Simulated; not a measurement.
Consider the ligand exchange at the Si–C bond: `C=C[SiH](Cl)S[SiH2]Cl` + HCl → `Cl[SiH2]S[SiH](Cl)Cl` + `C=C`.

Gas-phase electronic energies from the program, PBE0-D4/def2-TZVP geometries. CCSD(T)/CBS adds triple-zeta CCSD(T) − MP2 to the extrapolated MP2 energy (def2 sets, frozen cores). This one scheme is used for every species. Functionals use def2-TZVPP. B3LYP here is the variant with VWN-RPA as its local correlation; programs differ in this. Each species was taken in one conformer, which may not be the lowest.

| level | ΔE (kJ/mol) |
| --- | --- |
| PBE-D4 | -77.2 |
| B3LYP | -87.7 |
| MP2/def2-TZVPP | -76.8 |
| SCS-MP2/def2-TZVPP | -78.5 |

What does CCSD(T)/CBS give? (An estimate is asked.)

The program gave: -79.1 kJ/mol. The listed levels differ from it by 1.9, -8.6, 2.3, 0.6 kJ/mol.

Largest T1 diagnostic among the species: 0.011.

The D4 term adds +7.3 kJ/mol with B3LYP and +4.6 kJ/mol with PBE0; it sums over pairs of atoms, weighted by their polarisabilities, and B3LYP, whose exchange is more repulsive, gets the larger term. In def2-TZVPP, CCSD(T) changes the Hartree–Fock value by +17.9 kJ/mol (the triples alone add +2.2 kJ/mol) and MP2 changes it by +15.9 kJ/mol.

CCSD(T)/CBS has its own doubt, a few kJ/mol and more with outer-core shells, so smaller differences from it don't rank the levels.

Wall times of runs on species here (2 to 13 atoms): PBE0-D4/def2-TZVPP single point (4 runs), 0.2 to 8.5 s each on 2 threads, plus one NVIDIA H100 GPU for 2 of the runs; PBE0-D4/def2-TZVP relaxation (4 runs), 0.65 to 27 s each on 2 threads, plus one NVIDIA H100 GPU for 2 of the runs. The processor was AMD EPYC 7R13 (where recorded). Some hosts and some GPUs were shared, and the program was a development build.
